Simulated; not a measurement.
Kr, 36 electrons, occupied as [Ar] 3d10 4p6 5p2 (not the ground configuration).

All-electron calculation, Dirac Kohn-Sham, PBE, spin-unpolarised, spherical densities, point nucleus; open shells fill j = l - 1/2 first. Program: a radial shooting solver on a logarithmic mesh with Libxc functionals.

Energy parts (hartree):
| part | energy |
|---|---|
| total | -2788.34288 |
| kinetic | 2863.38346 |
| electron-nucleus | -6717.10116 |
| Hartree | 1161.29754 |
| exchange-correlation | -95.92273 |

Orbitals (lengths in bohr, moments of r in powers of bohr; <r^-3> diverges for s and p1/2):
| orbital | occ. | eigenvalue (hartree) | <r^4> | <r^-3> | <r> | <1/r> |
|---|---|---|---|---|---|---|
| 1s1/2 | 2 | -520.7916 | 0.00001386 | - | 0.04148 | 36.77 |
| 2s1/2 | 2 | -69.13440 | 0.002721 | - | 0.1832 | 8.228 |
| 2p1/2 | 2 | -62.53759 | 0.001863 | - | 0.1573 | 8.197 |
| 2p3/2 | 4 | -60.55925 | 0.002023 | 1428 | 0.1613 | 7.912 |
| 3s1/2 | 2 | -10.34159 | 0.1647 | - | 0.5299 | 2.715 |
| 3p1/2 | 2 | -8.01173 | 0.1859 | - | 0.5330 | 2.600 |
| 3p3/2 | 4 | -7.72041 | 0.2004 | 212.3 | 0.5434 | 2.532 |
| 3d3/2 | 4 | -3.66005 | 0.2947 | 27.70 | 0.5514 | 2.287 |
| 3d5/2 | 6 | -3.61198 | 0.3027 | 26.74 | 0.5552 | 2.270 |
| 4p1/2 | 2 | -0.81405 | 18.15 | - | 1.706 | 0.7752 |
| 4p3/2 | 4 | -0.78381 | 19.52 | 22.14 | 1.737 | 0.7592 |
| 5p1/2 | 2 | -0.08131 | 2088 | - | 5.687 | 0.2206 |
| 5p3/2 | 0 | -0.07901 | 2203 | 1.692 | 5.768 | 0.2171 |

The highest occupied level is 5p1/2 at -2.213 eV. The density falls to 0.001 e/bohr^3 at r = 5.72 bohr. Summed over all electrons, <r^2> = 100.6 bohr^2, which gives a Langevin (diamagnetic) susceptibility term of -79.6 x 10^-6 cm^3/mol.

The run behind this took 0.15 s (wall time) on one thread (processor not recorded).
